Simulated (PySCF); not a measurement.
The vertical singlet excitations below were computed for one of the candidates. Level of theory: TDDFT CAM-B3LYP/def2-SVPD, vertical, gas phase, core orbitals frozen in the response in PySCF. Geometries: GFN2-xTB, one conformer each.

```
state  E (eV)  λ (nm)       f
   S1    4.94   251.0   0.318
   S2    5.73   216.3  0.0042
   S3    6.10   203.4  0.0047
   S4    6.20   199.9  0.0060
   S5    6.35   195.3  0.0012
   S6    6.39   194.1  0.0007
   S7    6.57   188.8  0.0009
   S8    6.63   187.0   0.256
```

Question: Which structure fits? All have the formula C5H7ClN2Si.
A. `C=CC1=C(Cl)N=CN1[SiH3]`
B. `C=C[Si@@H](Cl)n1cccn1`
C. `Cc1cnnc([SiH3])c1Cl`

Answer: A. Its S1 lies at 4.94 eV; the nearest of the others has S1 at 3.69 eV. S1 is HOMO→LUMO (98%). Löwdin shares by element: HOMO carbon 64% or more (atoms not listed hold the other 36%); LUMO carbon 63% or more (atoms not listed hold the other 37%). At the same level the other candidates give, for their lowest levels:
- `C=C[Si@@H](Cl)n1cccn1`: 6.38 eV (f 0.111); 6.55 eV (f 0.021); 6.66 eV (f 0.021); 6.70 eV (f 0.035); 7.00 eV (f 0.268); T1 4.29 eV; HOMO -8.65, LUMO 0.27 eV
- `Cc1cnnc([SiH3])c1Cl`: 3.69 eV (f 0.004); 3.98 eV (f 0.000); 5.58 eV (f 0.003); 5.69 eV (f 0.000); 5.96 eV (f 0.007); T1 2.89 eV; HOMO -8.18, LUMO -0.48 eV

Shape of the structure used: `[CH2:1]=[CH:2][c:3]1[c:4]([Cl:5])[n:6][cH:7][n:8]1[SiH3:9]`: C1–C2–C3–C4 -3°.
Triplets come from the Tamm–Dancoff approximation.

Cost: 3 timed runs behind this (TDDFT CAM-B3LYP/def2-SVPD; inputs of 16 atoms) took 98 s to 2.4 min of wall time each, on one thread of Arm Neoverse N1 or Arm Neoverse V1. The hosts were shared with other jobs.
